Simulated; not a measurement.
Md+, configuration [Rn] 5f13 7s1.

All-electron calculation, non-relativistic Kohn-Sham, LB94 model potential, spin-polarised, spherical densities, point nucleus; open shells are filled with parallel spins first (spin-orbit coupling, left out, can overturn this in heavy ions); relativity is left out, which matters for an element this heavy. Program: a radial shooting solver on a logarithmic mesh with Libxc functionals.

Energy parts (eV):
| part | energy |
|---|---|
| kinetic | 873093.09 |
| electron-nucleus | -2070746.42 |
| Hartree | 339765.18 |
(The LB94 potential has no energy functional, so no total or exchange-correlation energy is given.)

Orbitals (lengths in bohr, moments of r in powers of bohr; r(90%) holds 90 % of the orbital's charge):
orbital	occ.	eigenvalue (eV)	r(90%)
1s up	1	-122207.1	0.0266
1s down	1	-122207.1	0.0266
2s up	1	-21620.15	0.0954
2s down	1	-21620.15	0.0954
2p up	3	-20993.97	0.0845
2p down	3	-20993.97	0.0845
3s up	1	-5626.076	0.224
3s down	1	-5625.968	0.224
3p up	3	-5310.707	0.216
3p down	3	-5310.616	0.216
3d up	5	-4718.998	0.193
3d down	5	-4718.948	0.193
4s up	1	-1495.795	0.459
4s down	1	-1495.755	0.459
4p up	3	-1344.594	0.460
4p down	3	-1344.547	0.460
4d up	5	-1060.827	0.461
4d down	5	-1060.760	0.461
4f up	7	-663.6044	0.449
4f down	7	-663.4946	0.449
5s up	1	-330.6193	0.918
5s down	1	-330.3471	0.918
5p up	3	-268.8037	0.958
5p down	3	-268.5130	0.957
5d up	5	-158.7853	1.06
5d down	5	-158.4538	1.06
5f up	7	-28.3257	1.55
5f down	6	-27.9364	1.56
6s up	1	-52.6048	2.13
6s down	1	-52.2529	2.15
6p up	3	-35.7340	2.43
6p down	3	-35.5816	2.48
7s up	1	-11.6208	5.58
7s down	0	-13.2096	5.40

The highest occupied level is 7s up at -11.621 eV. The configuration is held as typed, so some empty levels lie below it. Summed over all electrons, <r^2> = 70.36 bohr^2, which gives a Langevin (diamagnetic) susceptibility term of -55.7 x 10^-6 cm^3/mol.

Run time: the run behind this took 0.3 s on one thread (processor not recorded).
